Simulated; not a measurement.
`[CH3][AlH][S]CF` + H₂Te → `[CH3][AlH][TeH]` + `FCS`  (ligand exchange at the Al–S bond)

Computed with an electronic-structure code on PBE0-D4/def2-TZVP structures; ΔE is electronic, products minus reactants. CCSD(T)/CBS is the MP2 limit (def2-TZVPP, def2-QZVPP) plus CCSD(T) − MP2 in def2-TZVPP, frozen cores. Elements past krypton have def2 core potentials. For Te outer-core shells are correlated without core-valence functions, which leaves a few kJ/mol of doubt a bond. One conformer a species, not always the lowest.

`[CH3][AlH][S]CF`:

```xyz
11

C    -0.404   -0.428   -2.398
Al    0.266   -0.279   -0.581
S    -1.106    0.332    1.015
C     0.065    0.496    2.384
F     0.670    1.730    2.382
H     0.112    0.278   -3.057
H    -1.476   -0.227   -2.466
H    -0.219   -1.428   -2.803
H     1.745   -0.605   -0.114
H    -0.499    0.395    3.312
H     0.846   -0.263    2.325
```

H₂Te:

```xyz
3

Te    0.619    0.207   -0.423
H     0.006   -1.232    0.121
H    -0.625    1.025    0.301
```

`[CH3][AlH][TeH]`:

Z-matrix (Å, degrees):
```
C
Al 1 1.947
H 1 1.092 2 113.0
H 1 1.095 2 110.5 3 121.1
H 1 1.095 2 110.4 3 -121.1
Te 2 2.533 1 118.5 3 -0.3
H 2 1.584 1 123.8 3 179.7
H 6 1.657 2 91.2 1 179.9
```

`FCS`:

Cartesian coordinates in Å:
```
F 1.119 -1.034 -0.128
C 0.027 -0.246 -0.405
S 0.029 1.298 0.498
H -0.872 -0.823 -0.182
H 0.050 0.019 -1.464
H -0.352 0.787 1.680
```

```json
{"species": "`[CH3][AlH][S]CF`", "CCSD(T)/CBS(def2) energy (Eh)": "-819.32961"}
{"species": "H₂Te", "CCSD(T)/CBS(def2) energy (Eh)": "-268.91024"}
{"species": "`[CH3][AlH][TeH]`", "CCSD(T)/CBS(def2) energy (Eh)": "-550.83681"}
{"species": "`FCS`", "CCSD(T)/CBS(def2) energy (Eh)": "-537.40796"}
```

Task: Work out ΔE.

Result: ΔE = (-550.83681) + (-537.40796) − (-819.32961) − (-268.91024) = -0.00492 Eh = -12.9 kJ/mol.

Largest T1 diagnostic among the species: 0.011.

Wall times of runs on species here (3 to 11 atoms): PBE0-D4/def2-TZVPP single point (4 runs), 0.25 to 3.1 s each; MP2/def2-QZVPP single point (3 runs), 7 to 21 s each; PBE0-D4/def2-TZVP relaxation (4 runs), 1.4 to 42 s each; CCSD(T)/def2-TZVPP single point (4 runs), 0.75 s to 2.3 min each. They ran on 2 to 4 threads of Arm Neoverse V1 or Arm Neoverse V2 (where recorded). Some hosts were shared, so the times are rough. The program was a development build.
